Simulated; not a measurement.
Abridged output of a molecular run:

```
Functional definition: HF
1234 factors; integrals over basis functions are off by at most 1.5e-3 eV
mean field evaluation 1: about -7975.8332 eV, gradient 4.4e1 eV
mean field evaluation 2: about -7976.0346 eV, gradient 4.5e1 eV
mean field evaluation 4: about -7979.8798 eV, gradient 3.6e0 eV
mean field evaluation 8: about -7979.9404 eV, gradient 4.2e-1 eV
mean field evaluation 16: about -7979.9417 eV, gradient 2.4e-6 eV
mean field -7979.94169704 eV, -293.2574483673 hartree, gradient 2.4e-6 eV, S^2 0.000000; 0 other end points of the search recorded, 0 dependent functions left out
5 core orbitals not correlated: weight in the atoms' cores, before any rotation towards them, 1.000 or more for the frozen orbitals, at most 0.000 for the correlated occupied ones
reference -7979.94169704 eV, -293.2574483673 hartree; 14, 14 occupied and 178, 178 virtual orbitals, 1234 factors
second order -25.44072676 eV of doubles, -0.00000000 eV of singles
cycle   1  -25.14086852 eV  change    3.0e-1 eV  update   1.1e-1
cycle   2  -25.73239327 eV  change   -5.9e-1 eV  update   3.4e-2
cycle   3  -25.87885497 eV  change   -1.5e-1 eV  update   1.8e-2
cycle   4  -25.85992409 eV  change    1.9e-2 eV  update   4.8e-3
cycle   5  -25.85583159 eV  change    4.1e-3 eV  update   2.1e-3
cycle   6  -25.85735111 eV  change   -1.5e-3 eV  update   6.7e-4
cycle   7  -25.85711131 eV  change    2.4e-4 eV  update   2.2e-4
cycle   8  -25.85690401 eV  change    2.1e-4 eV  update   9.0e-5
cycle   9  -25.85691475 eV  change   -1.1e-5 eV  update   4.1e-5
cycle  10  -25.85693828 eV  change   -2.4e-5 eV  update   1.5e-5
perturbative correction -1.01500998 eV, -0.0373009287 hartree
Total energy: -8006.81364530 eV, -294.2449742514 hartree
```

Its atoms:

Cartesian coordinates in Å:
```
O 0.3188 -1.2826 1.6688
C -0.3304 -0.7615 0.6236
N 0.1142 0.1419 -0.1027
B 0.0002 1.0605 -1.1337
F 0.4832 0.7698 -2.3438
H 1.1729 -0.8333 1.7399
H -1.3011 -1.2466 0.5022
H -0.4579 2.1518 -0.9544
```

Which basis set was used?
A. def2-TZVPPD
B. def2-QZVPP
C. cc-pV(Q+d)Z
D. def2-TZVPP

D. It gives 197 functions.

Write the keys of the input that set method, charge and spin (a neutral closed shell needs none for the last two).


```yaml
correlation: {method: ccsd_t}
```

Wall time of a run on this molecule (8 atoms): CCSD(T)/def2-TZVPP single point, 75 s. It ran on 2 threads of Arm Neoverse V2. The host was shared with other jobs. The program was a development build.
